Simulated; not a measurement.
# Reading a saddle point

A first-order saddle point of CH8GeO, singlet, PBE0-D4/def2-TZVP, with one imaginary mode of 1293i cm⁻¹:

```
11
angstrom
Ge -0.3570 1.2917 0.4662
O 0.5726 -0.1670 -0.5458
C -0.0160 -1.4455 -0.7204
H -1.5350 1.1347 -0.5429
H 0.1694 2.7241 0.3050
H -0.9371 0.9536 1.8491
H 1.2557 0.0599 0.3501
H 1.3626 0.7822 1.1628
H -1.0069 -1.3265 -1.1632
H -0.1123 -1.9710 0.2357
H 0.6041 -2.0363 -1.3966
```

Basis: def2-TZVPP and def2-QZVPP; cores frozen in the correlated methods. Filled d shells of the heavier atoms are correlated. The def2 sets are not built for correlating such inner shells, so the correlated values are less sure here. Extrapolation: Hartree–Fock as exp(−7.88 √X), correlation as X^−2.97.

**Question.** Which contacts change along the imaginary mode, and what lies on either side? (Judge from chemistry; the calculation decides.)

**Answer.** The calculation gives: The step is CH₆GeO ([CH3][O][GeH3]) + H₂ → CH₄O ([CH3][OH]) + GeH₄, with the molecules in contact on both sides. Shortening one way: Ge1–H8, O2–H7; lengthening the same way: Ge1–O2, H7–H8.
```
  pair  one side (Å)  saddle (Å)  other side (Å)
Ge1–H8          4.71        1.92            1.54
 O2–H7          2.47        1.15            0.96
Ge1–O2          1.78        2.00            3.19
 H7–H8          0.75        1.09            3.05
```

**Question.** Which side is lower, and how far does the saddle lie above each? (To be estimated.)

**Answer.** The calculation gives: The side with Ge1–H8, O2–H7 short is lower by 0.93 kcal/mol; the saddle lies 48.35 kcal/mol above it and 47.42 kcal/mol above the other (CCSD(T) at an estimated basis limit (MP2 extrapolated from triple and quadruple zeta, plus CCSD(T) − MP2 in triple zeta); electronic energies).

The T1 diagnostic stays at or below 0.014.

Labels in which every atom is bracketed show which atoms are joined, not bond orders.

For scale, one of the runs: CCSD(T)/def2-TZVPP, 222 basis functions, launched by `dft run in.yaml --threads 4 --pin off --events-out ev --progress --plain --max-ram 9574MiB`. Time: 110 s of wall clock on 4 CPU threads of an Arm Neoverse V1; the host was shared. Peak host memory: 3.6 GiB.
